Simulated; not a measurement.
Breaking the Ga1–F4 bond in FGaH2 (SMILES [F][GaH2]) (multiplicity 1 held, fragments rigid). Energies count from the point at 1.770 Å.
Geometry at that point (charge 0, multiplicity 1):
```xyz
4

Ga    -0.153    -0.298     0.099
H      0.624    -1.058     1.213
H     -1.476    -0.603    -0.662
F      0.622     1.212    -0.403
```

Restricted levels (R-, RO-) in cc, def2 and unpolarised 6-31G sets keep to the state of the molecule at rest. Unrestricted levels (U-) break spin symmetry where that is lower. Active spaces are followed from a long bond inwards. Curves can end on different states.

Correlated levels freeze the cores. Filled d and f shells under p-block atoms count as core.

The values were computed with an electronic-structure code (Gaussian basis) for Hartree–Fock, density functionals and correlated methods. Values without a source in brackets are computed.

### Question
One of these levels gives 7.096 eV for the energy at R = 5.665 Å. Which one is it?
A. CASSCF(6,4)/cc-pVDZ
B. R-CCSD(T)/cc-pVDZ
C. R-SCS-MP2/cc-pVDZ
D. U-MP2/cc-pVDZ

### Answer
C, R-SCS-MP2/cc-pVDZ. The others give 5.772 (U-MP2/cc-pVDZ), -9.909 (R-CCSD(T)/cc-pVDZ), 4.656 (CASSCF(6,4)/cc-pVDZ). The negative R-CCSD(T) value is a failure of the method, not the bond's true energy: on a closed-shell reference the coupled-cluster curve turns over at long distance, and here the triples correction drives it far below the energy of the molecule at rest.

Doubts at one or more of the structures used: a spin-contaminated determinant (U-MP2/cc-pVDZ); a restricted determinant that unrestricted orbitals would lower (R-SCS-MP2/cc-pVDZ, R-CCSD(T)/cc-pVDZ); other coupled-cluster roots lie near (R-CCSD(T)/cc-pVDZ); T1 above 0.05 (R-CCSD(T)/cc-pVDZ); active orbitals that take no part (CASSCF(6,4)/cc-pVDZ).

The program is an electronic-structure code.
